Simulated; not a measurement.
Ionisation ladder of polonium, from Po52+ to Po56+. Each ion is in the ground configuration listed by NIST, and IE = E(next ion) - E(this ion). Calculated with a radial shooting solver on a logarithmic mesh with Libxc functionals: non-relativistic Kohn-Sham, r2SCAN, spin-polarised, spherical densities, point nucleus; open shells are filled with parallel spins first (spin-orbit coupling, left out, can overturn this in heavy ions); meta-GGA in the generalised Kohn-Sham scheme; relativity is left out, which matters for an element this heavy.

species,configuration,E (hartree),"IE, Delta-SCF (eV)",-e(HOMO) (eV),HOMO,<r> HOMO (bohr),"IE, NIST (eV)",kind,error (eV)
Po52+,[Ar] 3d10 4s2 4p2,-18643.0054,2963.2,2932.9,4p up,0.354,3194,theory,-230.8
Po53+,[Ar] 3d10 4s2 4p1,-18534.1091,3022.6,2993.3,4p up,0.352,3268,theory,-245.4
Po54+,[Ar] 3d10 4s2,-18423.0312,3179.8,3155.6,4s,0.356,3450,theory,-270.2
Po55+,[Ar] 3d10 4s1,-18306.1743,3247.5,3223.2,4s up,0.355,3524,semi-emp.,-276.7
Po56+,[Ar] 3d10,-18186.8309,5816.5,5744.1,3d,0.152,5785,theory,+31.5

Reference values: NIST Atomic Spectra Database (exp. = measured, semi-emp. = semi-empirical, theory = theoretical value adopted there). Errors are taken from the NIST values before rounding. The ionisation energy per charge of the ion left behind rises most, in proportion, at Po56+ ([Ar] 3d10), from 57.991 to 102.04 eV. Relativity is left out here, which matters for elements this heavy. Open shells are spherical and high-spin; term and fine-structure splittings are not resolved.

Time and hardware: 6 timed runs behind this needed 0.11 to 5.1 s of wall time each (median 0.12 s), on one thread (processor not recorded).
